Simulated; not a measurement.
Species: O0.5+. Configuration: [He] 2s2 2p(up 2.5, down 1) (fractional occupations, a model configuration). All-electron calculation, scalar-relativistic Kohn-Sham, r2SCAN, spin-polarised, spherical densities, finite nucleus; meta-GGA in the generalised Kohn-Sham scheme; Fermi nuclear charge, rms radius 2.6991 fm. Program: a radial shooting solver on a logarithmic mesh with Libxc functionals.

Unscreened Slater integrals over Kohn-Sham orbitals (cm^-1). They are taken over the spin-up orbitals.

F0(2p,2p): 176950
F2(2p,2p): 79640
F0(2p,2s): 178640
G1(2p,2s): 108820
F0(2p,1s): 254840
G1(2p,1s): 27006
F0(2s,2s): 181530
F0(2s,1s): 257950
G0(2s,1s): 19054
F0(1s,1s): 1037400

Derived for the open shells (J is the average intra-shell exchange parameter used in DFT+U). 2p: J = F2/5 = 15930 cm^-1.

The run behind this needed 0.11 s (wall time) on one thread (processor not recorded).
